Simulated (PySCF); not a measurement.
A PySCF script (with the pyscf-properties extension) for the NMR shieldings of SMILES CC(=S)[S][Ge@@H]([CH3])[S][SiH3], C3H10GeS3Si, on a GFN2-xTB geometry:

```python
import basis_set_exchange as bse
import numpy as np
from pyscf import gto, dft
from pyscf.prop import nmr

atoms = """
C     3.247928   -0.292798    0.141053
C     1.834366   -0.063668   -0.265615
S     1.232205   -0.606225   -1.682112
S     0.875540    0.816252    0.879949
Ge   -1.160034    0.811332   -0.178746
C    -1.175319    1.743614   -1.934653
S    -2.157056   -1.173672   -0.247273
Si   -2.027792   -1.798462    1.815170
H     3.804974   -0.747263   -0.674542
H     3.279661   -0.952398    1.009079
H     3.716599    0.647753    0.429717
H    -1.894708    1.656234    0.880526
H    -0.339957    2.434594   -2.002832
H    -2.104625    2.297501   -2.026840
H    -1.104676    1.019280   -2.740369
H    -2.900570   -2.959010    1.824632
H    -2.499678   -0.698883    2.652205
H    -0.635617   -2.127865    2.108993
"""
names = dict.fromkeys(["C", "S", "Ge", "Si", "H"], "pcSseg-1")
basis = {el: gto.basis.parse(bse.get_basis(n, elements=[el], fmt="nwchem")) for el, n in names.items()}
mol = gto.M(atom=atoms, basis=basis, charge=0, verbose=0)
mf = dft.RKS(mol, xc="PBE0")
mf.grids.level = 2
mf.grids.alignment = dft.numint.BLKSIZE   # the property module wants whole blocks of grid points
mf.conv_tol = 1e-9
mf.kernel()

calc = nmr.RKS(mf)   # GIAO
C = mf.mo_coeff
Co = C[:, mf.mo_occ > 0]
resp = mf.gen_response(singlet=True, hermi=2)
def vind(x):   # induced exchange potential for any number of trial vectors
    d = np.einsum("pi,xij,qj->xpq", C, 2 * x.reshape(-1, C.shape[1], Co.shape[1]), Co, optimize=True)
    return np.einsum("xpq,pi,qj->xij", resp(d - d.transpose(0, 2, 1)), C, Co, optimize=True).ravel()
mo1, _ = nmr.rhf.solve_mo1(calc, with_cphf=vind)
sigma = calc.kernel(mo1)
for i, s in enumerate(sigma):   # ppm
    w = np.linalg.eigvalsh((s + s.T) / 2)
    print("%2d %-2s iso %8.1f  s11 %8.1f  s22 %8.1f  s33 %8.1f" % (i, mol.atom_pure_symbol(i), w.mean(), *w))
```

**Question.** What are the results?

**Answer.** 
```
 0 C  iso    144.5  s11    121.8  s22    124.2  s33    187.5
 1 C  iso    -69.8  s11   -229.5  s22   -106.7  s33    126.8
 2 S  iso   -358.4  s11  -1137.7  s22   -304.3  s33    366.7
 3 S  iso    203.1  s11   -117.8  s22    135.4  s33    591.8
 4 Ge iso   1322.6  s11   1113.5  s22   1329.8  s33   1524.5
 5 C  iso    173.9  s11    160.1  s22    167.5  s33    194.1
 6 S  iso    771.1  s11    666.2  s22    745.6  s33    901.5
 7 Si iso    403.8  s11    365.5  s22    395.6  s33    450.2
 8 H  iso     28.5  s11     24.3  s22     28.0  s33     33.3
 9 H  iso     28.5  s11     25.1  s22     27.7  s33     32.8
10 H  iso     28.6  s11     24.7  s22     28.0  s33     33.0
11 H  iso     25.9  s11     19.6  s22     21.0  s33     37.1
12 H  iso     30.6  s11     25.2  s22     28.8  s33     37.9
13 H  iso     30.6  s11     25.4  s22     27.2  s33     39.2
14 H  iso     29.9  s11     25.0  s22     28.4  s33     36.3
15 H  iso     27.0  s11     22.8  s22     24.4  s33     34.0
16 H  iso     27.1  s11     23.2  s22     25.1  s33     32.9
17 H  iso     27.0  s11     21.8  s22     26.7  s33     32.5
```

These numbers come from an equivalent density-fitted implementation of the same equations, which agrees with the script to about 0.01 ppm for H and up to a few tenths of a ppm for heavy atoms, so last digits may differ.

Relativistic effects, spin–orbit coupling among them, are left out; they matter for Ge and for the light atoms bonded to it.

Size and cost of the density-fitted run: 238 basis functions, 2.3 min wall time on 1 thread of an Arm Neoverse N1, shared host; peak memory 1.1 GiB.
